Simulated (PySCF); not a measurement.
Screening by computed properties: pick the candidate that meets the target.

Each SMILES stands for a single optimised conformer of the isolated species, non-relativistic unless stated; the electronic structure was computed with PySCF and density fitting.

Dipoles, sizes and rotational constants follow the conformer. The torsions of the flexible species, by atom-mapped SMILES:
- `[CH3:1][N:2]([CH3:3])[P+:4]([CH3:5])([CH3:6])[CH:7]1[CH2:8][CH2:9]1`: C1–N2–P4–C5 49°, N2–P4–C7–C8 -78°
- `[CH3:1][CH2:2][O:3][Si@@H:4]([CH3:5])[SiH2:6][CH2:7][Cl:8]`: C1–C2–O3–Si4 144°, C2–O3–Si4–C5 61°, O3–Si4–Si6–C7 -158°, Si4–Si6–C7–Cl8 -54°
- `[CH3:1][O:2][SiH2:3][SiH2:4][C@H:5]([CH3:6])[CH2:7][Cl:8]`: C1–O2–Si3–Si4 -179°, O2–Si3–Si4–C5 -168°, Si3–Si4–C5–C6 -55°, Si4–C5–C7–Cl8 -173°
- `[CH3:1][O:2][Si@@:3]([SiH3:4])([Cl:5])[CH:6]([CH3:7])[CH3:8]`: C1–O2–Si3–Si4 -59°, O2–Si3–C6–C7 -173°
- `[O:1]=[CH:2][O:3][c:4]1[cH:5][n:6][o:7][cH:8]1`: O1–C2–O3–C4 0°, C2–O3–C4–C5 180°

Task: Wanted: smallest rotational constant above 0.9 GHz (GFN2-xTB) and HOMO–LUMO gap below 7 eV (PBE0/pcSseg-1), at GFN2-xTB geometries. Which candidate meets both?
A. `CCO[Si@@H](C)[SiH2]CCl`
B. `CC([Si@](Cl)(OC)[SiH3])C`
C. `CO[SiH2][SiH2][C@H](C)CCl`
D. `O=COc1cnoc1`
E. `CN(C)[P+](C)(C)C1CC1`

Result: D. Computed values:
```csv
species,smallest rotational constant,HOMO–LUMO gap
CO[SiH2][SiH2][C@H](C)CCl,0.350 GHz,7.37 eV
CCO[Si@@H](C)[SiH2]CCl,0.453 GHz,7.65 eV
CC([Si@](Cl)(OC)[SiH3])C,0.855 GHz,7.51 eV
CN(C)[P+](C)(C)C1CC1,0.968 GHz,8.10 eV
O=COc1cnoc1,1.226 GHz,6.87 eV
```

Time and hardware: 5 timed runs behind this (PBE0/pcSseg-1 NMR shielding; inputs of 11 to 26 atoms) took 14 to 89 s of wall time each (median 71 s), on one thread of various AMD EPYC, Arm Neoverse and Intel Xeon processors (where recorded). Some hosts were shared, so the times are rough.
